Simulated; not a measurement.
Consider the ligand exchange at the Si–O bond: `FCB(Cl)O[SiH3]` + `[NH2][Al]([OH])[F]` → `[NH2][Al]([F])[O][SiH3]` + `OB(Cl)CF`.

Calculated with an electronic-structure code (gas phase, PBE0-D4/def2-TZVP geometries, no zero-point term in ΔE). CBS: MP2 limit from def2 TZ/QZ plus the TZ coupled-cluster correction, frozen cores. Functionals use def2-TZVPP. One conformer a species, not always the lowest.

```csv
level,ΔE (eV)
PBE-D4,-0.14
ωB97X-V,-0.15
MP2/def2-TZVPP,-0.14
CCSD/CBS(def2),-0.14
```

**Question.** What does CCSD(T)/CBS give? (An estimate is asked.)

**Answer.** The calculation gave: -0.13 eV. The listed levels differ from it by -0.01, -0.02, -0.01, -0.01 eV.

Largest T1 diagnostic among the species: 0.012.

In def2-TZVPP, CCSD(T) changes the Hartree–Fock value by +0.05 eV (the triples alone add +0.01 eV) and MP2 changes it by +0.07 eV. The D4 term adds +0.03 eV with B3LYP and +0.02 eV with PBE0; it sums over pairs of atoms, weighted by their polarisabilities, and B3LYP, whose exchange is more repulsive, gets the larger term.

B3LYP here is the variant with VWN-RPA as its local correlation; programs differ in this.

CCSD(T)/CBS has its own doubt, a few kJ/mol and more with outer-core shells, so smaller differences from it don't rank the levels.

Wall-clock times of runs on species here (7 to 11 atoms): PBE-D4/def2-TZVPP single point (4 runs), 1.4 to 2.5 s each; CCSD(T)/def2-TZVPP single point (4 runs), 25 s to 3.9 min each. They ran on 2 to 4 threads of Arm Neoverse V1 or Arm Neoverse V2 (where recorded). Some hosts were shared with other jobs. The program was a development build.
